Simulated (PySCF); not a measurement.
**Heavy-atom effects in `O[C@H]1C=C1Br`, C3H3BrO**

Atoms are numbered as in `[OH:1][C@H:2]1[CH:3]=[C:4]1[Br:5]` (H(Xn): hydrogen on atom n).

[PySCF 2.14.0: GIAO shieldings; PBE0/pcJ-1 (dyall-v2z on Br), gas phase, finite nuclei, structure from PBE0-D3(BJ)/def2-SVP]

Isotropic shieldings, Schrödinger Hamiltonian:
```tsv
atoms	σ (ppm)
Br5	2172
O1	264.3
C2	127.3
C3	56.8
C4	37.6
H(O1)	30.06
H(C2)	27.16
H(C3)	23.82
```

(1) Give the shieldings of the two-component calculation and the changes.

(2) How much does spin–orbit coupling lower the total energy, and what happens to the HOMO–LUMO gap?

Answers

(1) 
```csv
atoms,place against the nearest atom past Zn,scalar change,spin change,"σ, full (ppm)"
Br5,itself,-10,+315,2477
O1,3 bonds away,-0.8,+2.9,266.5
C2,2 bonds away,-0.5,+2.0,128.8
C3,2 bonds away,+0.4,+1.3,58.6
C4,bonded,-2.0,+21.4,57.0
H(O1),4 bonds away,-0.01,+0.05,30.10
H(C2),3 bonds away,-0.02,+0.02,27.16
H(C3),3 bonds away,+0.03,-0.13,23.73
```

Scalar change: spin-free X2C less non-relativistic. Spin change: spin–orbit X2C less spin-free X2C; at a heavy nucleus it also holds the spin-dependent field terms, which shield all compounds of the element alike (a few ppm at F already). Among H and C the largest spin change is at C4 (bonded): shielded by 21.4 ppm, so its chemical shift falls against a spin-free estimate.

(2) With screened-nuclear spin–orbit coupling the energy falls by 2.1 eV, nearly all of it in the cores of the heavy atoms; the gap goes from 7.28 to 7.25 eV.

Timing: 3 timed runs behind this (PBE0/pcJ-1 Br:dyall-v2z NMR shielding; inputs of 8 atoms) took 19 to 66 s of wall time each, on one thread of AMD EPYC 9R14. The hosts were shared, so the times are rough.
